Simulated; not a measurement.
The same ligand exchange along the group O, S, Se, Te.

Isolated molecules relaxed with PBE0-D4/def2-TZVP; ΔE leaves out vibrations. CCSD(T)/CBS is the MP2 limit (def2-TZVPP, def2-QZVPP) plus CCSD(T) − MP2 in def2-TZVPP, frozen cores. This one scheme is used for every species. Double bonds are as drawn, so ΔE can hold a change between cis and trans. DFT in def2-TZVPP. def2 core potentials past Kr. For Se, Te outer-core shells are correlated without core-valence functions, which leaves a few kJ/mol of doubt a bond. Scalar relativity is left out up to krypton. Each species was taken in one conformer, which may not be the lowest.

```csv
reaction,CCSD(T)/CBS(def2) (kcal/mol)
`CCO[SiH3]` + `N=CCF` → `FC/C=N\[SiH3]` + `CCO`,15.4
`CCS[SiH3]` + `N=CCF` → `FC/C=N\[SiH3]` + `CCS`,7.5
`CC[Se][SiH3]` + `N=CCF` → `FC/C=N\[SiH3]` + `CC[SeH]`,?
`CC[Te][SiH3]` + `N=CCF` → `FC/C=N\[SiH3]` + `CC[TeH]`,8.8
```

(1) Fill in the missing values. (An estimate is asked.)

Largest T1 diagnostic: 0.013, for `FC/C=N\[SiH3]`.

## Answers

(1) Computed: `CC[Se][SiH3]` + `N=CCF` → `FC/C=N\[SiH3]` + `CC[SeH]`: +8.8 kcal/mol.

Wall-clock times of runs on species here (8 to 12 atoms): PBE0-D4/def2-TZVPP single point (10 runs), 1.6 to 7.5 s each; PBE0-D4/def2-TZVP vibrational analysis (9 runs), 50 s to 6.6 min each. They ran on 2 to 4 threads of various Arm Neoverse and Intel Xeon processors (where recorded). Some hosts were shared, and the program was a development build.
